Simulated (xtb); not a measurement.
Someone meant to run GFN2-xTB in xtb 6.7.1 on H9PSi3, charge -1, doublet, geometry from GFN2-xTB (a state made from the parent by changing its charge; the spin is typed, not shown lowest).

Here is a job for xtb.
```
$ xtb mol.xyz --gfn 2 --chrg -1 --uhf 1 --json

# file mol.xyz
13
Si   -0.68699077    1.65572877   -0.88460613
P     0.40901411   -0.22021910   -0.72392381
Si    1.53381925    0.08784400    1.52792075
Si   -1.18336805   -1.55666879   -0.07416283
H     0.01777200    2.53528288   -1.82662732
H    -0.86366762    2.43370020    0.35868496
H    -2.04760564    1.47403821   -1.41671503
H     2.65455238    0.88221085    0.99493559
H     1.98164421   -1.31630438    1.58815210
H     1.60629184    0.45213044    2.98614720
H    -0.84100581   -2.92805252   -0.47388882
H    -2.48019588   -1.24755869   -0.69724061
H    -1.45144314   -1.59881614    1.37728382
```

The log (banner, timings and long lists left out):

```
########################################################################
[ERROR] Program stopped due to fatal error
-2- reading geometry input 'mol.xyz' failed
-1- Error: Atom number missmatch in xyz file
 --> mol.xyz:1:1-2
  |
1 | 13
  | ^^ found 12 atoms in input
  |
########################################################################
```

Task: Diagnose this run.

Result: The XYZ file lacks its comment line. The program stops before any SCF cycle: `-1- Error: Atom number missmatch in xyz file`. Mend: add the second line.
```diff
 13
+
```
The mended run converges to -12.45327 Eh.
